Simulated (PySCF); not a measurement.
PBE0-D3(BJ)/def2-SVP geometry optimisation, IEF-PCM water with PySCF 2.14 and geomeTRIC: [Cu(NCH)6]2+, charge 2, multiplicity 2. Start (model start, shaken):

```
19

Cu    0.0000    0.0045   -0.0041
N    -0.0134   -0.0068    2.3931
C     0.0009    0.0201    3.5506
H    -0.0093    0.0073    4.6433
N     0.0016   -0.0140   -2.4084
C     0.0104   -0.0202   -3.5649
H    -0.0285   -0.0193   -4.6656
N     2.0820   -0.0190    0.0041
C     3.2378   -0.0028   -0.0377
H     4.3074   -0.0007    0.0017
N    -2.1084   -0.0072   -0.0147
C    -3.2476    0.0159   -0.0121
H    -4.3160    0.0133   -0.0088
N    -0.0017    2.0872    0.0010
C    -0.0184    3.2366    0.0204
H    -0.0232    4.3284    0.0018
N    -0.0096   -2.0555    0.0114
C    -0.0180   -3.2344    0.0086
H    -0.0028   -4.3053   -0.0010
```

```json
{"step": "0", "E − E(start) / kcal mol⁻¹": "0.00", "largest force / Eh bohr⁻¹": "0.09257"}
{"step": "1", "E − E(start) / kcal mol⁻¹": "-5.01", "largest force / Eh bohr⁻¹": "0.01112"}
{"step": "2", "E − E(start) / kcal mol⁻¹": "-5.39", "largest force / Eh bohr⁻¹": "0.00399"}
{"step": "3", "E − E(start) / kcal mol⁻¹": "-5.43", "largest force / Eh bohr⁻¹": "0.00091"}
{"step": "4", "E − E(start) / kcal mol⁻¹": "-5.44", "largest force / Eh bohr⁻¹": "0.00206"}
{"step": "5", "E − E(start) / kcal mol⁻¹": "-5.45", "largest force / Eh bohr⁻¹": "0.00058"}
{"step": "6", "E − E(start) / kcal mol⁻¹": "-5.45", "largest force / Eh bohr⁻¹": "0.00050"}
{"step": "7", "E − E(start) / kcal mol⁻¹": "-5.46", "largest force / Eh bohr⁻¹": "0.00080"}
{"step": "8", "E − E(start) / kcal mol⁻¹": "-5.46", "largest force / Eh bohr⁻¹": "0.00041"}
```

The optimisation met its thresholds. End point:

```
19

Cu   -0.0114   -0.0035   -0.0027
N    -0.0095    0.0003    2.2918
C     0.0006    0.0180    3.4414
H     0.0097    0.0340    4.5274
N    -0.0104   -0.0024   -2.2989
C    -0.0057   -0.0020   -3.4487
H    -0.0018   -0.0014   -4.5348
N     2.0127   -0.0016   -0.0041
C     3.1591    0.0005   -0.0075
H     4.2470    0.0025   -0.0098
N    -2.0354   -0.0016   -0.0034
C    -3.1819    0.0006   -0.0042
H    -4.2698    0.0027   -0.0050
N    -0.0097    2.0232   -0.0037
C    -0.0095    3.1697   -0.0030
H    -0.0092    4.2574   -0.0030
N    -0.0104   -2.0292   -0.0035
C    -0.0108   -3.1756   -0.0043
H    -0.0106   -4.2634   -0.0052
```

Metal–donor distances, start → end: N2 2.397 → 2.295 Å, N5 2.404 → 2.296 Å, N8 2.082 → 2.024 Å, N11 2.109 → 2.024 Å, N14 2.083 → 2.027 Å, N17 2.060 → 2.026 Å.

No frequencies were computed, so the end point may be a saddle point.

The job took 14 min on one thread of Arm Neoverse V2 (shared host), with 229 basis functions and a peak of 1.8 GiB, launched as `OMP_NUM_THREADS=1 python lf_run.py task.json out`.
